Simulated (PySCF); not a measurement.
## Two-component Hartree-Fock for Po(60+) (polonium, charge +60)

Start: [Ar] 3d6; 3d3/2 filled at m_j = -3/2, -1/2, +1/2, +3/2; 3d5/2 filled at m_j = +3/2, +5/2. Calculated with PySCF 2.14 in an even-tempered Gaussian basis (15 s from 19 bohr⁻², ratio 2.8; 13 p from 24 bohr⁻², ratio 2.8; 8 d from 24 bohr⁻², ratio 2.8; 3 f from 83 bohr⁻², ratio 3): generalised Hartree-Fock with the X2C-1e Hamiltonian and a Gaussian nucleus; one run each with spin-orbit coupling (SO) switched off, then screened by Boettger's factors.

```tsv
spinor shell	electrons	ε, spin-free (eV)	ε, screened SO (eV)	weight of nominal j (screened SO)	rms radius, screened SO (bohr)
1s1/2	2	-97746.1	-97696.0	1.000	0.0175
2s1/2	2	-21054.0	-21035.3	1.000	0.0703
2p1/2	2	-18581.2	-20387.1	1.000	0.0593
3s1/2	2	-7827.9	-7822.0	1.000	0.175
3p1/2	2	-7099.0	-7559.7	1.000	0.166
3p3/2	4	-7099.0	-6917.1	1.000	0.182
3d3/2	4	-6474.6	-6542.5	0.997	0.155
3d5/2	2	-6474.6	-6410.8	0.997	0.159
```

Q: Where does 2p3/2 lie, and what is the 2p spin-orbit splitting (screened SO)?

A: At -17886.7 eV, 2500.4 eV above 2p1/2.

```json
{"quantity": "E (hartree)", "spin-free": "-18745.11720", "screened SO": "-18794.89666"}
{"quantity": "M_J", "spin-free": "4", "screened SO": "4"}
{"quantity": "⟨J²⟩", "spin-free": "20.000", "screened SO": "20.003"}
{"quantity": "⟨L²⟩", "spin-free": "6.000", "screened SO": "13.525"}
{"quantity": "⟨S²⟩", "spin-free": "6.000", "screened SO": "2.767"}
```

Each row is a mean over spinors that exchange with the open shell spreads.

Breit and QED terms are absent; they matter most for the inner s and p1/2 levels.

Densities and radii are taken from the X2C orbitals without a picture-change correction, which distorts them close to the nucleus.

Without spin-orbit coupling the j labels of p, d and f shells carry no meaning; the spin-free column gives the mean over the occupied spinors of each nl shell.

Cost: of two timed runs behind this, the shorter needed 4.8 s of wall time and the longer 13 s, on one thread of AMD EPYC 7B13. The hosts were shared, so the times are rough. Work shared with other runs, such as the integrals, isn't counted.
